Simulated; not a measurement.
Db+, 104 electrons, occupied as [Rn] 5f13 6d3 7s2 (not the ground configuration).

Method: scalar-relativistic Kohn-Sham, LDA (Slater exchange, Perdew-Wang correlation), spin-polarised, spherical densities, finite nucleus; open shells are filled with parallel spins first (spin-orbit coupling, left out, can overturn this in heavy ions); Fermi nuclear charge, rms radius 5.96 fm (estimated from 0.836 A^(1/3) + 0.57 fm); computed with a radial shooting solver on a logarithmic mesh with Libxc functionals.

Energy parts (eV):
total: -1072904.10
kinetic: 1349836.08
electron-nucleus: -2795732.85
Hartree: 388890.07
exchange-correlation: -15897.40

Orbitals (lengths in bohr, moments of r in powers of bohr; <r^-3> diverges for s and p1/2):
| orbital | occ. | eigenvalue (eV) | <r> | <r^-3> | <1/r> |
|---|---|---|---|---|---|
| 1s up | 1 | -161528.6 | 0.01106 | - | 159.5 |
| 1s down | 1 | -161528.6 | 0.01106 | - | 159.5 |
| 2s up | 1 | -31893.13 | 0.04638 | - | 37.70 |
| 2s down | 1 | -31893.06 | 0.04638 | - | 37.70 |
| 2p up | 3 | -25013.86 | 0.04521 | 85290 | 28.72 |
| 2p down | 3 | -25013.78 | 0.04521 | 85290 | 28.72 |
| 3s up | 1 | -8394.852 | 0.1203 | - | 13.65 |
| 3s down | 1 | -8394.633 | 0.1203 | - | 13.65 |
| 3p up | 3 | -6539.297 | 0.1279 | 21820 | 11.19 |
| 3p down | 3 | -6539.065 | 0.1279 | 21820 | 11.19 |
| 3d up | 5 | -5250.164 | 0.1173 | 2102 | 10.19 |
| 3d down | 5 | -5249.949 | 0.1173 | 2102 | 10.19 |
| 4s up | 1 | -2312.766 | 0.2574 | - | 5.989 |
| 4s down | 1 | -2312.571 | 0.2574 | - | 5.988 |
| 4p up | 3 | -1710.231 | 0.2837 | 6143 | 5.036 |
| 4p down | 3 | -1710.047 | 0.2837 | 6143 | 5.036 |
| 4d up | 5 | -1219.283 | 0.2929 | 552.5 | 4.530 |
| 4d down | 5 | -1219.077 | 0.2929 | 552.5 | 4.530 |
| 4f up | 7 | -738.8908 | 0.2806 | 128.8 | 4.186 |
| 4f down | 7 | -738.6352 | 0.2806 | 128.9 | 4.186 |
| 5s up | 1 | -567.2518 | 0.5149 | - | 2.810 |
| 5s down | 1 | -566.5932 | 0.5148 | - | 2.811 |
| 5p up | 3 | -370.0156 | 0.5886 | 1669 | 2.352 |
| 5p down | 3 | -369.2575 | 0.5885 | 1670 | 2.352 |
| 5d up | 5 | -196.9539 | 0.6728 | 128.7 | 1.990 |
| 5d down | 5 | -196.1306 | 0.6725 | 128.8 | 1.991 |
| 5f up | 7 | -38.3897 | 0.8813 | 18.67 | 1.489 |
| 5f down | 6 | -37.3897 | 0.8780 | 18.78 | 1.493 |
| 6s up | 1 | -97.7236 | 1.100 | - | 1.221 |
| 6s down | 1 | -96.5556 | 1.097 | - | 1.224 |
| 6p up | 3 | -49.5260 | 1.385 | 281.0 | 0.9391 |
| 6p down | 3 | -48.0200 | 1.380 | 284.6 | 0.9436 |
| 6d up | 3 | -12.8427 | 2.147 | 10.28 | 0.5947 |
| 6d down | 0 | -11.2130 | 2.198 | 10.00 | 0.5852 |
| 7s up | 1 | -14.7582 | 2.787 | - | 0.4518 |
| 7s down | 1 | -13.4517 | 2.866 | - | 0.4382 |

The highest occupied level is 6d up at -12.843 eV. Spin moment in Bohr magnetons: 4. Summed over all electrons, <r^2> = 72.83 bohr^2, which gives a Langevin (diamagnetic) susceptibility term of -57.7 x 10^-6 cm^3/mol. The spin density at the nucleus is -2.54 e/bohr^3 (1s -0.39, 2s -4.79, 3s -7.24, 4s 6.61, 5s -22.04, 6s -39.56, 7s 64.87).

Timing: the run behind this took 0.63 s on one thread (processor not recorded).
